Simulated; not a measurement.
A run on C₂H₈Se₂Si (`C[Se][SiH2][Se]C`) with other settings.

```yaml
crystal:
  periodic: [false, false, false]
  atoms:
    - {symbol: C, position_ang: [-2.232828, 0.124882, 0.713785]}
    - {symbol: Se, position_ang: [-1.478766, -0.965033, -0.725538]}
    - {symbol: Si, position_ang: [0.500060, -1.426781, 0.280497]}
    - {symbol: Se, position_ang: [1.663709, 0.440118, 0.829735]}
    - {symbol: C, position_ang: [1.771705, 1.196025, -0.971686]}
    - {symbol: H, position_ang: [-3.126770, 0.596879, 0.310539]}
    - {symbol: H, position_ang: [-2.496706, -0.505011, 1.560630]}
    - {symbol: H, position_ang: [-1.512217, 0.884919, 1.011071]}
    - {symbol: H, position_ang: [1.223195, -2.274240, -0.702161]}
    - {symbol: H, position_ang: [0.324367, -2.143145, 1.569947]}
    - {symbol: H, position_ang: [2.144853, 2.212342, -0.860409]}
    - {symbol: H, position_ang: [2.459747, 0.613670, -1.580786]}
    - {symbol: H, position_ang: [0.780049, 1.210473, -1.420822]}
basis:
  gaussian: {orbitals: def2-TZVPD}
hamiltonian: {xc: {name: revPBE0}, dispersion: d4}
```

```sh
$ dft run in.yaml --threads 4 --pin off --events-out ev --progress --plain --max-ram 11315MiB
```

It prints (some lines left out):

```
Functional definition: revPBE0
1958 factors; their error is unknown
mean field evaluation 1: about -140764.8176 eV, gradient 5.8e1 eV
mean field evaluation 2: about -140759.8192 eV, gradient 6.9e1 eV
mean field evaluation 4: about -140772.3870 eV, gradient 2.2e0 eV
mean field evaluation 8: about -140772.3941 eV, gradient 3.6e-2 eV
mean field evaluation 16: about -140772.9453 eV, gradient 4.1e-5 eV
mean field -140772.94527982 eV, -5173.3103197041 hartree, gradient 4.1e-5 eV, S^2 0.000000; 0 other end points of the search recorded, 0 dependent functions left out
reference -140772.94534433 eV, -5173.3103220747 hartree; 51, 51 occupied and 252, 252 virtual orbitals, 1958 factors
Total energy: -140773.81156961 eV, -5173.3421552667 hartree
```

Run time 8.5 s (4 threads of an Intel Xeon Platinum 8175M on a shared host); peak host memory 1.1 GiB.
